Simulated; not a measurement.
Excited configurations of Am: one electron is placed in a higher orbital outside [Rn] 5f7 7s1. The ground configuration is [Rn] 5f7 7s2. Calculated with a radial shooting solver on a logarithmic mesh with Libxc functionals: non-relativistic Kohn-Sham, r2SCAN, spin-unpolarised, spherical densities, point nucleus; meta-GGA in the generalised Kohn-Sham scheme; relativity is left out, which matters for an element this heavy. Excitation = E - E(ground); binding = E(ion) - E, where the ion is the core of charge +1; n* = 1/sqrt(2 binding) in atomic units, and the quantum defect is n - n*.

| outer orbital | excitation (eV) | binding (eV) | n* | eigenvalue (eV) | <r> (bohr) |
|---|---|---|---|---|---|
| 6d | 0.973 | 4.391 | 1.760 | -1.497 | 3.539 |
| 6f | 4.512 | 0.851 | 3.999 | -0.379 | 17.78 |
| 7p | 1.967 | 3.397 | 2.001 | -1.797 | 6.046 |
| 7d | 3.969 | 1.395 | 3.123 | -0.657 | 11.54 |
| 7f | 4.783 | 0.580 | 4.843 | -0.326 | 30.27 |

The Delta-SCF ionisation energy is 5.363 eV (NIST Atomic Spectra Database: 5.974 eV, measured). Self-interaction in the functional shifts the binding energies and quantum defects, so they are the method's values and not measured ones. Relativity is left out here, which matters for elements this heavy. Spin polarisation and multiplet splitting are left out, so open shells lie too high by an amount that depends on their filling.

Beside tabulated values, note that spin-unpolarised runs miss the spin-polarisation part of the exchange energy of open shells.

Cost: 7 timed runs behind this took 0.13 to 0.36 s of wall time each (median 0.16 s), on one thread (processor not recorded).
